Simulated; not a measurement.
The einsteinium ion Es2+, 97 electrons, occupied as [Rn] 5f11.

Calculated with a radial shooting solver on a logarithmic mesh with Libxc functionals: scalar-relativistic Kohn-Sham, exchange-only LDA, spin-polarised, spherical densities, point nucleus; open shells are filled with parallel spins first (spin-orbit coupling, left out, can overturn this in heavy ions).

Energy parts (hartree):
| part | energy |
|---|---|
| total | -33803.3464 |
| kinetic | 41292.9271 |
| electron-nucleus | -86978.8088 |
| Hartree | 12395.8940 |
| exchange | -513.3587 |

Orbitals (lengths in bohr, moments of r in powers of bohr):
orbital  occ.  eigenvalue (hartree)       <r^4>
1s up       1             -5118.654   1.303e-07
1s down     1             -5118.654   1.303e-07
2s up       1             -985.3561  0.00001719
2s down     1             -985.3552  0.00001719
2p up       3             -794.0903  0.00001708
2p down     3             -794.0895  0.00001708
3s up       1             -254.7784   0.0006055
3s down     1             -254.7637   0.0006055
3p up       3             -202.6534   0.0007713
3p down     3             -202.6378   0.0007713
3d up       5             -162.8271   0.0006020
3d down     5             -162.8145   0.0006019
4s up       1             -67.88890     0.01180
4s down     1             -67.87784     0.01180
4p up       3             -50.93840     0.01716
4p down     3             -50.92807     0.01715
4d up       5             -35.78447     0.02110
4d down     5             -35.77302     0.02108
4f up       7             -20.34943     0.02169
4f down     7             -20.33359     0.02165
5s up       1             -15.92344      0.1935
5s down     1             -15.87459      0.1928
5p up       3             -10.49840      0.3304
5p down     3             -10.43768      0.3291
5d up       5              -5.33772      0.6431
5d down     5              -5.26814      0.6419
5f up       7              -0.68084       5.874
5f down     4              -0.61426       6.748
6s up       1              -2.65958       4.743
6s down     1              -2.59628       4.847
6p up       3              -1.41295       13.23
6p down     3              -1.36709       13.84

The highest occupied level is 5f down at -16.715 eV. For comparison, the ionisation energy in NIST's Atomic Spectra Database is 22.7 eV (semi-empirical). In exact Kohn-Sham theory the highest level is minus the ionisation energy, but local and semilocal functionals leave it too shallow, through self-interaction and a potential that decays too fast; potentials with the right tail come closer.

Time and hardware: the calculation behind this needed 0.43 s of wall time on one thread (processor not recorded).
